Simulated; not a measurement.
Species: Cl2+. Configuration: [Ne] 3s2 3p3. Method: Dirac Kohn-Sham, PBE, spin-unpolarised, spherical densities, point nucleus; open shells are shared between the two j in proportion to 2j + 1; speed of light set to 411.108 atomic units (3 times the physical value, a model run); computed with a radial shooting solver on a logarithmic mesh with Libxc functionals.

Normalised radial functions P(r) = r R(r) (large component), r in bohr:

```
   r/bohr * 1s1/2, o 2p3/2 (the largest magnitude, 2.98, reaches the edge; | marks zero, & curves that meet)
 0.008642 o                  *
  0.01099 o                      *
  0.01397 o                           *
  0.01775 |o                               *
  0.02239 |o                                     *
  0.02846 | o                                         *
  0.03618 |  o                                             *
    0.046 |   o                                                *
  0.05848 |     o                                                *
  0.07375 |        o                                            *
  0.09375 |           o                                    *
   0.1192 |               o                        *
   0.1515 |                   o          *
   0.1926 |                   *   o
   0.2429 |          *               o
   0.3088 |    *                      o
   0.3925 | *                       o
    0.499 *                     o
   0.6344 *               o
   0.8064 *         o
    1.017 *    o
    1.293 * o
    1.644 *o
    2.089 &
    2.656 &
     3.35 &
    4.258 &
    5.413 &
```

1s1/2: eigenvalue -2770.3 eV, 0 radial nodes, <r> = 0.0914 bohr, 90 % of the charge inside 0.163 bohr. 2p3/2: eigenvalue -219.48 eV, 0 radial nodes, <r> = 0.407 bohr, 90 % of the charge inside 0.675 bohr.

Timing: the run behind this took 0.07 s of wall time on one thread (processor not recorded).
